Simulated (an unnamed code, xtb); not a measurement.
PBE against PBE0 for C2H4GaN, multiplicity 1. Each level is taken at its own relaxed geometries (xtb for GFN2-xTB; the unnamed code for the rest; where no basis is named, def2-TZVP; correlated levels with the program's default frozen cores; DFT functionals carry a dispersion term only where D3 is named).

The structure compared is the lowest at PBE0 among those that both levels reach and that pass the checks made (modes over 15 cm⁻¹, clear bonding, no singlet with degenerate open orbitals and, where defined, T1 under 0.022 for singlets or 0.03 for open shells and <S²> within 0.1 of the pure value). Its geometry at PBE0:

```xyz
8

C     -0.2780    -0.7220     0.0619
Ga     1.5889    -0.2863     0.3026
N     -1.9344     1.1692    -0.1067
C     -1.1512     0.2423    -0.0895
H     -0.6396    -1.7443     0.0449
H      2.0042     1.2225     0.2937
H      2.6046    -1.4624     0.4892
H     -2.1946     1.5810    -0.9960
```
Charge 0, spin multiplicity 1.

At PBE0 another end (bonds 1 C–C, 2 C–Ga, 2 C–H, 1 C–N, 1 Ga–H, 1 Ga–N, 1 H–N; C1) lies 2.3 kcal/mol lower; it is left out because it fails a check (borderline bonding).

```tsv
quantity	GFN2-xTB	PBE	PBE0	MP2	PBE − PBE0
[NH2][Ga]1[CH][CH]1 (Cs) above lost Ga–C; formed C–Ga (bonds: 1 C–C, 1 C–Ga, 1 C–H, 1 C–N, 2 Ga–H, 1 H–N) (C1) (kcal/mol)	-	15.4	12.8	7.3	+2.5
[GaH2][N]1C=C1 (C2v) above lost Ga–C; formed C–Ga (bonds: 1 C–C, 1 C–Ga, 1 C–H, 1 C–N, 2 Ga–H, 1 H–N) (C1) (kcal/mol)	-	59.1	60.1	-	-1.0
mean C–C bond (Å)	1.301	1.319	1.310	1.319	+0.009
mean C–Ga bond (Å)	1.981	1.943	1.932	1.927	+0.011
mean C–H bond (Å)	1.082	1.092	1.085	1.084	+0.007
mean Ga–H bond (Å)	1.572	1.573	1.565	1.555	+0.008
mean N–C bond (Å)	1.211	1.225	1.214	1.223	+0.011
mean N–H bond (Å)	1.007	1.023	1.014	1.016	+0.009
highest mode (cm⁻¹)	3437	3439	3561	3541	-122
harmonic zero-point energy (kcal/mol)	27.35	29.29	30.29	30.37	-1.00
```

A dash: that level gave no like point that passes the checks.

Energy differences are electronic, without zero-point terms. The ab initio and DFT runs are restricted. MP2 started from a stationary point reached with PBE/def2-TZVP. Only some starts were tried; other isomers or loose complexes may lie lower. Modes are matched by rank, not by symmetry. 

PBE0 is itself an approximate functional, so these are differences between two approximations. Differences are taken before rounding.
PBE, PBE0, MP2: The multiplicity was held at 1; other spin states were not compared, and one may lie lower.
Bonds are judged by distance (1.2 times the sum of covalent radii, 1.32 for bridging hydrogen, 1.5 where pieces are held stiffly; atoms across a flat four-ring of two O, N, S or halogen bridges, and doubly bridged s-block atoms, are not joined).
